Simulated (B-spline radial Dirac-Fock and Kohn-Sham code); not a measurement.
**The K-LL Auger spectrum of Cf⁵⁺**

System: californium as Cf⁵⁺ in the configuration 1s2 2s2 2p6 3s2 3p6 3d10 4s2 4p6 4d10 4f14 5s2 5p6 5d10 5f7 6s2 6p6, inside a Watson sphere of charge -5 and radius 1.8 Å (a model of the Madelung potential; inside it an electron's potential energy is raised by 40.0 eV).

Input of the calculation (task.json; shells as n, l, electrons):

```json
{"items": [{
  "Z": 98,
  "q": 5,
  "cfg": [[1, 0, 2], [2, 0, 2], [2, 1, 6], [3, 0, 2], [3, 1, 6], [3, 2, 10], [4, 0, 2], [4, 1, 6], [4, 2, 10], [4, 3, 14], [5, 0, 2], [5, 1, 6], [5, 2, 10], [5, 3, 7], [6, 0, 2], [6, 1, 6]],
  "A": 251,
  "rrms": 5.8435,
  "watson": [-5, 1.8],
  "do": ["binding", "quiet", "double"]
}]}
```

Run with: `python xray_run.py task.json out`

Model: relaxed Dirac-Fock hole states (ΔSCF) with Breit and QED corrections and a finite nucleus. Program: a radial finite-basis atomic code. The two-hole levels come from diagonalising the Coulomb interaction among the jj configurations; intensities are independent-particle Coulomb rates. Kinetic energies are from the vacuum level. Correlation and solid-state effects are left out. Open outer shells are spectators and are not coupled to the holes. The rates lack the Breit term, which in heavy atoms raises K-L1L1 and K-L1L2. Labels follow the leading weight; the literature often keeps the label of the LS limit.

```tsv
kinetic energy (eV)	J	leading jj holes (weight)	leading LS term (weight)
82489.4	0	L1L1 (1.00)	¹S0 (1.00)
83400.7	1	L1L2 (1.00)	³P1 (0.65)
83459.4	0	L1L2 (1.00)	³P0 (1.00)
84197.6	0	L2L2 (1.00)	³P0 (0.66)
88593.7	1	L1L3 (1.00)	¹P1 (0.65)
88713.4	2	L1L3 (1.00)	³P2 (1.00)
89497.7	2	L2L3 (1.00)	¹D2 (0.67)
89531.8	1	L2L3 (1.00)	³P1 (1.00)
94686.9	0	L3L3 (1.00)	¹S0 (0.66)
94757.8	2	L3L3 (1.00)	³P2 (0.67)
```

The intensity is shared as follows: 89497.7 eV 28.4 %, 83400.7 eV 25.5 %, 82489.4 eV 17.4 %, 88593.7 eV 9.9 %, 94757.8 eV 7.5 %, 83459.4 eV 5.0 %, 88713.4 eV 3.2 %, 84197.6 eV 2.3 %, 94686.9 eV 0.7 %, 89531.8 eV 0.2 %.

The strongest line, by its leading LS label ¹D2, lies at 89497.7 eV. The mean weight of the leading component is 1.00 in jj and 0.80 in LS coupling, so jj labels describe these levels better.
